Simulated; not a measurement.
Consider the formal exchange of groups at the Al–Ga bond: `[NH2][GaH][AlH2]` + `BCO` → `OC[BH][AlH2]` + `[NH2][GaH2]`.

Calculated with an electronic-structure code (gas phase, PBE0-D4/def2-TZVP geometries, no zero-point term in ΔE). CCSD(T)/CBS adds triple-zeta CCSD(T) − MP2 to the extrapolated MP2 energy (def2 sets, frozen cores). Functionals use def2-TZVPP. HSE06 is defined as in plane-wave codes. For Ga outer-core shells are correlated without core-valence functions, which leaves a few kJ/mol of doubt a bond. Scalar relativity is left out up to krypton. Each species was taken in one conformer, which may not be the lowest. Close contacts that the SMILES don't draw, and that count in the energies: O···B 1.68 Å in `BCO`.

`[NH2][GaH][AlH2]`:

```xyz
8

N    -0.717    0.467    1.630
Ga   -0.651   -0.501    0.085
Al    1.161   -0.066   -1.601
H    -1.421    0.332    2.336
H    -0.069    1.191    1.887
H    -1.821   -1.557    0.006
H     0.969    0.984   -2.783
H     2.548   -0.850   -1.559
```

`BCO`:

```xyz
8

B     0.349   -0.751    0.343
C    -0.711    0.142   -0.355
O     0.667    0.729   -0.377
H     0.895   -1.618   -0.270
H     0.479   -0.660    1.531
H    -1.398    0.777    0.197
H    -1.015   -0.013   -1.384
H     0.735    1.394    0.315
```

`OC[BH][AlH2]`:

```xyz
10

O    -1.655   -1.043    1.287
C    -0.398   -0.734    0.716
B    -0.419    0.455   -0.282
Al    1.277    1.202   -1.324
H    -1.549   -1.785    1.887
H     0.356   -0.502    1.493
H     0.030   -1.603    0.180
H    -1.483    0.984   -0.471
H     2.166    2.380   -0.722
H     1.675    0.647   -2.765
```

`[NH2][GaH2]`:

```xyz
6

N    -0.098    0.722    0.615
Ga    0.088   -0.651   -0.555
H     0.525    1.509    0.663
H    -0.837    0.786    1.294
H     1.301   -0.578   -1.536
H    -0.979   -1.788   -0.481
```

```tsv
species	HSE06 energy (Eh)
`[NH2][GaH][AlH2]`	-2224.62266
`BCO`	-141.02700
`OC[BH][AlH2]`	-383.91317
`[NH2][GaH2]`	-1981.71552
```

(1) Work out ΔE.

Largest T1 diagnostic among the species: 0.015.

Results:

(1) ΔE = (-383.91317) + (-1981.71552) − (-2224.62266) − (-141.02700) = 0.02097 Eh = +55.1 kJ/mol. CCSD(T)/CBS gives +54.4 kJ/mol.

In def2-TZVPP, CCSD(T) changes the Hartree–Fock value by +31.6 kJ/mol (the triples alone add +5.4 kJ/mol) and MP2 changes it by +36.2 kJ/mol. Leaving LDA and LC-ωPBE aside and taking each functional with its dispersion term where it has one, the values, not all of them listed here, spread over 14.9 kJ/mol, from BHLYP-D4 to PBE-D4. LDA lies +5.4 kJ/mol from PBE without D4.

Wall-clock times of runs on species here (6 to 10 atoms): PBE-D4/def2-TZVPP single point (4 runs), 0.4 to 3.2 s each; PBE0-D4/def2-TZVPP single point (4 runs), 0.45 to 3.3 s each; LC-wPBE/def2-TZVPP single point (4 runs), 0.45 to 3.3 s each; CCSD(T)/def2-TZVPP single point (4 runs), 2.7 to 90 s each; PBE0-D4/def2-TZVP relaxation (4 runs), 2.3 s to 1.7 min each; PBE0-D4/def2-TZVP vibrational analysis (4 runs), 11 s to 2.5 min each. They ran on 2 to 4 threads of various AMD EPYC and Arm Neoverse processors. The hosts were shared, and the program was a development build.
